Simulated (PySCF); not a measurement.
**A survey of ¹⁵N NMR shifts**

- PBE0/pcSseg-1 with gauge-including orbitals
- geometry: GFN2-xTB
- program: PySCF 2.14
- non-relativistic, a single conformation, gas phase, one averaged value for each set of equivalent atoms

Shieldings were converted by a linear fit to measured shifts: ¹⁵N (scatter 6.3 ppm rms vs CH3NO2, solution or neat liquid). A few per cent of atoms miss by over 2 rms, more outside the fitted compound classes.

Task: Give the ¹⁵N shifts of `Cc1nnc(C(C)C)o1`, `CS[SiH2]N[SiH2]N(C)C`, `CC/C=P\n1cccc1`.

Result: 
```tsv
compound	environment	δ (ppm)
[CH3:1][c:2]1[n:3][n:4][c:5]([CH:6]([CH3:7])[CH3:8])[o:9]1	N3: pyridine-type nitrogen of an azole	-74.8
[CH3:1][c:2]1[n:3][n:4][c:5]([CH:6]([CH3:7])[CH3:8])[o:9]1	N4: pyridine-type nitrogen of an azole	-80.9
[CH3:1][S:2][SiH2:3][NH:4][SiH2:5][N:6]([CH3:7])[CH3:8]	N6: nitrogen bonded to 2 C, Si	-374.4
[CH3:1][S:2][SiH2:3][NH:4][SiH2:5][N:6]([CH3:7])[CH3:8]	N4: nitrogen bonded to 2 Si, H	-381.1
CC/C=P\n1cccc1	pyrrole-type ring nitrogen	-215.0
```

Task: Match the shifts -64.3, -101.8, -216.9, -311.4, -331.5 ppm to `[H]/N=C\[C@@H]([SiH3])C[SiH3]`, `Cc1c[nH]c(C2CC2)p1`, `NN`, `CCS(=O)(=O)CC#N`, `CN(C)c1ccccp1`.

Result: -64.3: [H]/N=C\[C@@H]([SiH3])C[SiH3] (imine nitrogen); -101.8: CCS(=O)(=O)CC#N (nitrile nitrogen); -216.9: Cc1c[nH]c(C2CC2)p1 (pyrrole-type ring nitrogen); -311.4: CN(C)c1ccccp1 (aniline-type nitrogen); -331.5: NN (nitrogen bonded to O or N).

Time and hardware: 8 timed runs behind this (PBE0/pcSseg-1 NMR shielding; inputs of 6 to 22 atoms) needed 5.4 s to 2.6 min of wall time each (median 70 s), on one thread of Arm Neoverse V2 or Intel Xeon at 2.5 GHz (where recorded). Some hosts were shared with other jobs.
